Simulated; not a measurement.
A set of 12 reactions (substitution), with CCSD(T)/CBS values in kJ/mol:

```tsv
reaction	ΔE
`O=CB[TeH]` + `[GeH3][SeH]` → `O=C[Se][GeH3]` + `B[TeH]`	-13.3
`CSC(=N)N` + `CB(O)S` → `COB(C)S` + `N=C(N)S`	43.7
`C[SiH2][Al]([F])[F]` + `N=CO` → `COC=N` + `[F][Al]([F])[SiH3]`	80.9
`CN(C)P` + `OCS[SiH3]` → `COCS[SiH3]` + `CNP`	14.2
`CC(O)[SeH]` + H–F → `CC(O)F` + H₂Se	-9.5
`CNCC(F)(F)F` + `[OH][In]([F])[F]` → `[F][In]([F])[O]CC(F)(F)F` + CH₃NH₂	18.5
`CC(F)([SiH3])Br` + `[SH][Au]` → `C[S][Au]` + `FC([SiH3])Br`	37.1
`CO[Si](C)(O)Br` + `O/C=C\F` → `CO/C=C/F` + `CO[SiH](O)Br`	112.0
`C=C[Si](N)(Cl)O[SiH3]` + `CC(=O)O` → `C=COC(C)=O` + `N[SiH](Cl)O[SiH3]`	77.1
`F[CH2][GeH]([F])[SiH3]` + `OB(O)[SiH3]` → `OB([SiH3])OCF` + `[F][GeH2][SiH3]`	24.3
`O=C(O)O` + `CC=N` → `C/C=N/C(=O)O` + H₂O	4.9
`CC(F)[SiH2][SiH3]` + `N[SiH](O)O` → `CO[SiH](N)O` + `FC[SiH2][SiH3]`	72.7
```

Gas-phase electronic energies from the program, PBE0-D4/def2-TZVP geometries. CCSD(T)/CBS is the MP2 limit (def2-TZVPP, def2-QZVPP) plus CCSD(T) − MP2 in def2-TZVPP, frozen cores. This one scheme is used for every species. Double bonds are as drawn, so ΔE can hold a change between cis and trans. Functionals use def2-TZVPP. B3LYP here is the variant with VWN-RPA as its local correlation; programs differ in this. def2 core potentials past Kr. For Au, Br, Ge, In, Se, Te outer-core shells are correlated without core-valence functions, which leaves a few kJ/mol of doubt a bond. Scalar relativity is left out up to krypton. One conformer a species, not always the lowest. Close contacts that the SMILES don't draw, and that count in the energies: F···In 2.52 Å in `[F][In]([F])[O]CC(F)(F)F`.

(1) Give the mean, mean absolute and largest difference (level minus CCSD(T)/CBS, kJ/mol) for: PBE-D4, PBE0-D4, B3LYP-D4, ωB97X-V, ωB97M-V, PBE, PBE0, B3LYP, HF/def2-TZVPP, SCS-MP2/def2-TZVPP, CCSD/def2-TZVPP, CCSD(T)/def2-TZVPP, MP2/def2-QZVPP, MP2/CBS(def2). (An estimate is asked.)

The largest T1 diagnostic in the set is 0.025, for `[SH][Au]` (customary mark 0.02).

CCSD(T)/CBS is a level of theory with its own doubt, and the functionals carry their triple-zeta basis error, so these figures describe this set and don't rank the functionals.

Answers

(1) The program gave:
| level | mean | mean absolute | largest |
| --- | --- | --- | --- |
| PBE-D4 | -2.7 | 4.7 | -10.0 |
| PBE0-D4 | -1.1 | 3.6 | -11.0 |
| B3LYP-D4 | -4.8 | 5.8 | -15.1 |
| ωB97X-V | -3.9 | 6.1 | -19.8 |
| ωB97M-V | -1.4 | 3.7 | -16.4 |
| PBE | -3.8 | 6.5 | -16.2 |
| PBE0 | -2.1 | 5.2 | -16.4 |
| B3LYP | -6.5 | 8.9 | -25.4 |
| HF/def2-TZVPP | -8.3 | 13.8 | -39.5 |
| SCS-MP2/def2-TZVPP | -1.6 | 3.5 | -6.6 |
| CCSD/def2-TZVPP | -1.6 | 4.3 | -10.0 |
| CCSD(T)/def2-TZVPP | -1.6 | 3.1 | -5.8 |
| MP2/def2-QZVPP | 2.8 | 4.4 | 10.4 |
| MP2/CBS(def2) | 3.6 | 5.4 | 12.6 |

Wall-clock times of runs on species here (2 to 15 atoms): PBE-D4/def2-TZVPP single point (48 runs), 0.2 to 11 s each on 2 to 4 threads, plus one NVIDIA H100 GPU for 5 of the runs; B97M-V/def2-TZVPP single point (33 runs), 0.45 to 19 s each on 2 to 4 threads, plus one NVIDIA H100 GPU for 3 of the runs; MP2/def2-QZVPP single point (41 runs), 3.1 to 53 s each on 2 to 4 threads, plus one NVIDIA H100 GPU for 8 of the runs; PBE0-D4/def2-TZVP vibrational analysis (33 runs), 0.8 s to 3.9 min each on 2 to 4 threads, plus one NVIDIA H100 GPU for 3 of the runs. They ran on various AMD EPYC, Arm Neoverse and Intel Xeon processors (where recorded). Some hosts and some GPUs were shared, and the program was a development build.
